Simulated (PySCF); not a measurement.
C5H10ClOSi (doublet state).
Z-matrix (Å and degrees, GFN2-xTB geometry), rows numbered from 1:
```
C 
C   1  1.4219
C   2  1.5446  1  121.81
O   3  1.3855  2  119.13  1   140.72
C   3  1.4845  2   61.59  1  -111.76
Cl  5  1.7556  2  116.49  3  -106.27
C   5  1.4950  2  120.16  3   111.17
Si  7  1.9139  5  112.17  2  -153.59
H   1  1.0722  2  120.74  3    34.42
H   1  1.0711  2  120.39  3  -150.54
H   2  1.0846  1  115.80  3   145.62
H   3  1.0876  2  115.48  5   108.82
H   4  0.9644  3  109.39  2   -81.26
H   7  1.0916  5  109.31  2    83.61
H   7  1.0899  5  108.26  2   -33.32
H   8  1.4593  7  109.08  5    54.41
H   8  1.4652  7  106.20  5   174.11
H   8  1.4619  7  109.71  5   -67.29
```

The hyperfine couplings belong to this conformer and change with its torsions.

As a line formula: `[CH2][C@@H]1[C@@H](O)[C@@]1(Cl)C[SiH3]` [radical].

Computed with UKS B3LYP, pcH-1 on C Cl H O Si, non-relativistic, mean-field spin-orbit, GIAO in PySCF. Geometry: GFN2-xTB, one conformer, isolated molecule. The geometry wasn't refined by DFT: couplings that depend on bond lengths, twists or pyramidal angles can differ widely from those at the functional's own minimum. No stability test was run, so a lower SCF solution isn't excluded.

Principal values of hyperfine tensors in MHz (contact, dipolar and spin–orbit terms together), for some of the nuclei:

```csv
atom,isotope,A1,A2,A3
C5,13C,73.21,73.54,105.40
C1,13C,3.35,4.45,224.01
C3,13C,54.70,55.13,84.41
H10,1H,-94.63,-58.31,-22.80
H9,1H,-92.71,-57.91,-22.72
Si8,29Si,-14.94,-11.13,-10.99
H17,1H,2.92,3.08,4.29
H11,1H,-1.46,0.66,9.29
```

**Question.** Split each tensor into its isotropic and traceless parts, and turn a_iso into mT with g = 2.0031.

**Answer.** a_iso = (A1 + A2 + A3)/3, Ti = Ai − a_iso; 1 mT corresponds to 28.036 MHz. The tensors hold a spin–orbit part: the run splits a_iso into a_FC + a_SO, and T includes its anisotropic share.

| atom | a_iso (MHz) | a_FC | a_SO | a_iso (mT) | T1 | T2 | T3 |
| --- | --- | --- | --- | --- | --- | --- | --- |
| C5 | 84.05 | 84.04 | 0.00 | 2.998 | -10.84 | -10.51 | 21.35 |
| C1 | 77.27 | 77.35 | -0.08 | 2.756 | -73.92 | -72.82 | 146.74 |
| C3 | 64.74 | 64.74 | 0.01 | 2.309 | -10.05 | -9.62 | 19.66 |
| H10 | -58.58 | -58.59 | 0.02 | -2.089 | -36.05 | 0.27 | 35.77 |
| H9 | -57.78 | -57.79 | 0.01 | -2.061 | -34.93 | -0.13 | 35.06 |
| Si8 | -12.35 | -12.37 | 0.02 | -0.441 | -2.59 | 1.22 | 1.37 |
| H17 | 3.43 | 3.43 | 0.00 | 0.122 | -0.51 | -0.35 | 0.86 |
| H11 | 2.83 | 2.83 | 0.00 | 0.101 | -4.29 | -2.17 | 6.45 |

**Question.** What spin density at the nucleus of H9 lies behind its contact coupling (g_N = 5.58569)?

**Answer.** a_FC = 800.24 MHz bohr³ × g_N × ρ(0)/(2S). With a_FC = -57.79 MHz and 2S = 1, ρ(0) = -0.01293 bohr⁻³. In magnitude that is 4.1 % of the 1/π = 0.318 of a free hydrogen atom.

**Question.** C2 (13C, g_N = 1.40482) isn't in the table. Its spin density at the nucleus is -0.03609 bohr⁻³. What is its contact coupling?

**Answer.** By the same relation, a_FC = -40.6 MHz. Its full tensor has the principal values -44.53, -41.32, -35.82 MHz.

**Question.** Which nucleus of the table has the largest anisotropic coupling, and what is its form?

**Answer.** C1: -73.9, -72.8, 146.7 MHz, axial, in the ratio −1:−1:+2, the form that spin in one p orbital centred on that nucleus gives.

**Question.** What first-order splitting does C1 cause when the field lies along A1, A2 or A3 of its tensor (g taken as isotropic, no quadrupole term)?

**Answer.** 2 lines (I = 1/2), spaced by |A_i|/(g × 13.996): 0.12, 0.16, 7.99 mT along the axes of A1, A2 and A3.

Run time: the PySCF run behind this (18 atoms in its input) took 1.8 min of wall time on one thread of Arm Neoverse V2, with a peak memory of 1.1 GiB. The host was shared, so the time is rough.
